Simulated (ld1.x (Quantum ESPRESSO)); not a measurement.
# Which change was made? (Pu, TM)

```
Element                 : plutonium (Pu)
Generator               : ld1.x (Quantum ESPRESSO) 7.5
Type                    : norm-conserving Troullier–Martins (Kleinman–Bylander form)
Functional              : PBE
Relativity              : scalar-relativistic
Frozen core             : [Xe] 4f14 5d10
Valence charge          : 16
Reference configuration : 5f5 6s2 6p6 6d0 7s0 7p0 (charge +3)
Partial waves           : 6s (bound): rc 2.30 bohr; 6d (bound, empty): rc 3.25 bohr; 5f (bound): rc 1.05 bohr; 6p (bound): rc 1.90 bohr
Local potential         : the p channel
Core correction         : none
```

Cutoffs, loose and tight: the cutoffs (Ry, on a coarse ladder) from which the occupation-weighted sum of valence levels, in a spherical-Bessel basis at the reference potential, stays within 10 and 1 mRy of its value at 400 Ry. They do not see the model core or the augmentation charge, which bear on the density cutoff. Test errors are all-electron minus pseudo excitation energies from the reference, over the configurations 5f6 6s2 6p6 6d0 7s2 7p0; 5f6 6s2 6p6 6d0 7s1 7p0; 5f6 6s2 6p6 6d0 7s0 7p0; 5f5 6s2 6p6 6d0 7s2 7p0; 5f6 6s2 6p6 6d0.5 7s1.5 7p0; 5f6 6s2 6p6 6d0 7s0 7p1; 5f5 6s2 6p6 6d1 7s2 7p0; variants that change the core or the reference have their own tests. The largest error is taken over the tests solved by every variant that gives reliable tests at all, those not shown here included: 5f5 6s2 6p6 6d0 7s2 7p0; 5f5 6s2 6p6 6d1 7s2 7p0; 5f6 6s2 6p6 6d0 7s1 7p0; 5f6 6s2 6p6 6d0 7s2 7p0; 5f6 6s2 6p6 6d0.5 7s1.5 7p0.

The base gives: outcome: generated; cutoff, loose: 160 Ry; cutoff, tight: 200 Ry; bound ghosts: none; largest test error (meV): +1303.

After one change the result is: outcome: generated; cutoff, loose: 200 Ry; cutoff, tight: 230 Ry; bound ghosts: none; largest test error (meV): +1302. Which change was it?
A. wave 5f (bound): rc 1.05 bohr becomes 5f (bound): rc 0.66 bohr
B. wave 5f (bound): rc 1.05 bohr becomes 5f (bound): rc 0.86 bohr
C. wave 5f (bound): rc 1.05 bohr becomes 5f (bound): rc 0.96 bohr
D. wave 5f (bound): rc 1.05 bohr becomes 5f (bound): rc 1.58 bohr

C. The others give: wave 5f (bound): rc 1.05 bohr becomes 5f (bound): rc 0.86 bohr → outcome: generated; cutoff, loose: 260 Ry; cutoff, tight: 300 Ry; bound ghosts: none; largest test error (meV): +1301 | wave 5f (bound): rc 1.05 bohr becomes 5f (bound): rc 1.58 bohr → outcome: generated; cutoff, loose: 110 Ry; cutoff, tight: 120 Ry; bound ghosts: none; largest test error (meV): +1305 | wave 5f (bound): rc 1.05 bohr becomes 5f (bound): rc 0.66 bohr → outcome: failed: run_pseudo: Errors in PS-KS equation.

Timing: 5 timed runs behind this (1 unconverged or failed) lasted 0.54 to 2.3 s of wall time each (median 2.2 s), on one thread (processor not recorded).
